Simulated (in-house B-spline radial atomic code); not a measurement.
**The protactinium ion Pa²⁺: [Rn] 5f2 6d1**

Level of theory: Dirac-Kohn-Sham CAM-B3LYP, spherical fractional occupations, exact exchange averaged over the configuration, Fermi nucleus of rms radius 5.69952 fm; calculated with an all-electron radial atomic-structure program (B-spline basis).

Z_r = [3n² - l(l+1)]/(2<r>); Z_e = n√(-2ε); the last column is Slater's effective charge. Values are occupation-weighted means over j. An effective charge above Z reflects the relativistic contraction of the inner shells.

```
shell  electrons   ε (eV)  <r> (bohr)     Z_r    Z_e  Slater
   1s          2  -112800     0.01388  108.06  91.05   90.70
   2s          2   -21029      0.0575  104.35  78.63   86.85
   2p          6   -17864     0.05334   93.74  72.47   86.85
   3s          2  -5314.7      0.1496   90.23  59.29   79.75
   3p          6  -4415.4      0.1527   81.85  54.04   79.75
   3d         10  -3484.2      0.1403   74.86  48.01   69.85
   4s          2  -1363.4      0.3258   73.67  40.04   63.25
   4p          6  -1063.9      0.3483   66.04  35.37   63.25
   4d         10  -718.39      0.3642   57.66  29.07   51.85
   4f         14  -369.08      0.3627   49.63  20.83   40.45
   5s          2  -314.52      0.6837   54.85  24.04   33.35
   5p          6  -220.73      0.7649   47.72  20.14   33.35
   5d         10  -110.38       0.909   37.95  14.24   19.85
   6s          2   -62.61        1.52   35.52  12.87   11.55
   6p          6  -38.921       1.841   28.78  10.15   11.55
   5f          2  -17.921       1.539   20.47   5.74   12.65
   6d          1  -16.314        2.83   18.02   6.57    3.00
```

The least bound orbital is 6d5/2 at -16.1 eV, and it is also the most diffuse (<r> = 2.87 bohr).

Spin-orbit splittings of the orbital energies (j = l + 1/2 above j = l - 1/2 when positive): 2p 3627 eV, 3p 834.8 eV, 3d 170.1 eV, 4p 216.9 eV, 4d 40.09 eV, 4f 10.31 eV, 5p 50.52 eV, 5d 7.489 eV, 6p 8.545 eV, 5f 0.6989 eV, 6d 0.5264 eV.

For the 1s electron the small component carries 12.4 % of the norm, the zero-frequency Breit interaction raises the level by 492 eV, self-energy by 335.2 eV, and vacuum polarisation lowers it by 82.29 eV.

Timing: the calculation behind this needed 12 s of wall time on one thread (processor not recorded).
